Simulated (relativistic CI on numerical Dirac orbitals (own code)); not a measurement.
## Forbidden transitions in Mc⁵⁹⁺

Method of calculation: Dirac-Coulomb-Breit CI, KLI orbitals optimised for each configuration, QED by a radiative potential, unscaled Slater integrals (own radial code, finite nucleus).

Configuration list (outside the closed core [Ar] 3d10): 4s2 4p6 4d10 4f10, 4s2 4p6 4d9 4f11, 4s2 4p6 4d8 4f12, 4s2 4p6 4d10 4f9 5s, 4s2 4p5 4d10 4f11, 4s2 4p6 4d10 4f8 5s2, 4s2 4p6 4d10 4f9 5p, 4s2 4p6 4d10 4f8 5s 5p, 4s2 4p6 4d9 4f10 5s, 4s2 4p4 4d10 4f12, 4s 4p6 4d10 4f11, 4s2 4p5 4d9 4f12, 4p6 4d10 4f12, 4s 4p6 4d9 4f12, 4p6 4d10 4f11 5s, 4p6 4d10 4f11 5p, 4p6 4d10 4f10 5s2. Levels of other configurations are missing.

```csv
λ vac (Å),Lower,Upper,Type,A (s⁻¹),gf,Branching (%)
215.51,4s2 4p6 4d10 4f10 3H_6 [4],4s2 4p6 4d10 4f10 3H_5 [35],M1,2.57e+05,1.97e-05,62.7
230.85,4s2 4p6 4d10 4f10 5I_8 [1],4s2 4p6 4d10 4f10 3L_9 [14],M1,1.16e+05,1.76e-05,99.4
231.59,4s2 4p6 4d10 4f10 3G_5 [2],4s2 4p6 4d10 4f10 3G_5 [24],M1,1.93e+05,1.71e-05,54.8
233.91,4s2 4p6 4d10 4f10 3F_4 [5],4s2 4p6 4d10 4f10 1G_4 [31],M1,4.11e+05,3.04e-05,84.7
256.15,4s2 4p6 4d10 4f10 3H_6 [4],4s2 4p6 4d10 4f10 3H_6 [25],M1,4.76e+05,6.09e-05,98.9
257.62,4s2 4p6 4d10 4f10 5I_8 [1],4s2 4p6 4d10 4f10 5I_8 [10],M1,8.83e+05,1.49e-04,100.0
271.76,4s2 4p6 4d10 4f10 3F_4 [6],4s2 4p6 4d10 4f10 5D_3 [27],M1,5.51e+05,4.27e-05,61.3
272.17,4s2 4p6 4d10 4f10 3F_4 [6],4s2 4p6 4d10 4f10 3H_4 [26],M1,3.15e+05,3.15e-05,80.0
278.07,4s2 4p6 4d10 4f10 3G_5 [2],4s2 4p6 4d10 4f10 3H_6 [13],M1,2.87e+05,4.33e-05,62.6
278.46,4s2 4p6 4d10 4f10 3D_2 [3],4s2 4p6 4d10 4f10 5S_2 [17],M1,7.89e+05,4.58e-05,92.3
280.34,4s2 4p6 4d10 4f10 3D_2 [3],4s2 4p6 4d10 4f10 3D_1 [16],M1,9.77e+05,3.45e-05,96.2
280.38,4s2 4p6 4d10 4f10 3D_2 [3],4s2 4p6 4d10 4f10 5F_3 [15],M1,5.12e+05,4.22e-05,66.8
282.64,4s2 4p6 4d10 4f10 5I_8 [1],4s2 4p6 4d10 4f10 5I_7 [9],M1,1.43e+06,2.57e-04,96.7
283.71,4s2 4p6 4d10 4f10 3G_5 [2],4s2 4p6 4d10 4f10 3G_4 [12],M1,1.16e+06,1.26e-04,90.6
284.99,4s2 4p6 4d10 4f10 3G_5 [2],4s2 4p6 4d10 4f10 5F_5 [11],M1,5.91e+05,7.91e-05,59.8
293.84,4s2 4p6 4d10 4f10 3H_6 [4],4s2 4p6 4d10 4f10 5G_5 [19],M1,6.36e+05,9.06e-05,64.7
295.37,4s2 4p6 4d10 4f10 3F_4 [5],4s2 4p6 4d10 4f10 3F_3 [22],M1,7.58e+05,6.94e-05,69.2
302.78,4s2 4p6 4d10 4f10 3F_4 [6],4s2 4p6 4d10 4f10 5D_4 [21],M1,5.15e+05,6.37e-05,90.7
326.79,4s2 4p6 4d10 4f10 3H_6 [4],4s2 4p6 4d10 4f10 3H_6 [13],M1,1.66e+05,3.45e-05,36.1
336.40,4s2 4p6 4d10 4f10 3H_6 [4],4s2 4p6 4d10 4f10 5F_5 [11],M1,2.93e+05,5.47e-05,29.7
```

Terms are leading LS components. Brackets give the number of a level in order of energy, since labels repeat. The list gives strong lines, with weight on those to low levels, among the lowest 400 of 9932 levels, so that lines to higher ones, which can be the strongest, are missing. Levels whose partners in the same complex of configurations lie outside the list can be far off, and so can their lines. Rates are taken at the computed energies, electric ones in the length gauge.

At this charge energies of transitions that change n are usually good to better than 1 %, and those within a shell (Δn = 0) to a few per cent.

LS names give the leading component of a level, which can be under half, so a name can repeat, a term be missing and a line seem to break the LS rules.

Cost: the run behind this took 20 s (wall time) on one thread (processor not recorded).
